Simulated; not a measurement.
Program: an electronic-structure code.

Input:

```yaml
crystal:
  periodic: [false, false, false]
  atoms:
    - { symbol: O, position_ang: [-2.199218, 1.743505, 1.968766] }
    - { symbol: Si, position_ang: [-1.649921, 0.732492, 0.642688] }
    - { symbol: C, position_ang: [-0.086425, -0.134359, 1.190401] }
    - { symbol: Si, position_ang: [0.679557, -1.353644, 0.001452] }
    - { symbol: Si, position_ang: [1.200101, -0.541355, -2.179493] }
    - { symbol: H, position_ang: [-1.707928, 2.523016, 2.255161] }
    - { symbol: H, position_ang: [-1.375105, 1.691077, -0.488961] }
    - { symbol: H, position_ang: [-2.755853, -0.21566, 0.397428] }
    - { symbol: H, position_ang: [-0.283663, -0.653193, 2.145657] }
    - { symbol: H, position_ang: [0.643146, 0.715181, 1.310266] }
    - { symbol: H, position_ang: [1.822037, -2.03624, 0.627442] }
    - { symbol: H, position_ang: [-0.300106, -2.473318, -0.216782] }
    - { symbol: H, position_ang: [2.174922, 0.623276, -2.091177] }
    - { symbol: H, position_ang: [-0.009678, -0.130452, -2.939161] }
    - { symbol: H, position_ang: [-2.049218, 1.843505, 1.968766] }
basis:
  gaussian: { orbitals: "6-31G" }
hamiltonian:
  xc: pbe0
  dispersion: d4
md:
  timestep: 0.5
  n_steps: 25
  ensemble: nve
  temperature: 50.0
  initial_velocities: maxwell_boltzmann
  seed: 988190
  masses: [{ species: H, mass: 10.0 }]
```

Command:

```bash
$ dft run input.yaml --threads 1 --pin off --max-ram 2048MiB --backend cpu --events-out ev --progress --plain --runs-dir out
```

Q: What happens when this is run, and what is wrong with the input?

A: The last atom was typed 0.18 Å from the first. The program accepted the input, but its numbers aren't properties of this system. The run was cut off at its time limit.

```
md step     0: t =     0.00 fs  T =    50.0 K  F+E_penalty+E_count = -26566.85233364 eV  E_kin = 0.084019 eV  conserved = -26566.76831464 eV  (92 SCF iters)
md step     1: t =     0.50 fs  T = 216013.3 K  F+E_penalty+E_count = -26846.82378742 eV  E_kin = 362.984485 eV  conserved = -26483.83930261 eV  (71 SCF iters)
[... lines left out ...]
Error: SIGTERM received: run cancelled behind 96 evaluations of the mean field
```

The PBE0-D4/6-31G dynamics run behind this (15 atoms in its input) was stopped at its time limit after 90 s of wall time on one thread of Arm Neoverse N1, with a peak memory of 0.19 GiB. The host was shared, so the time is rough. The program was a development build.
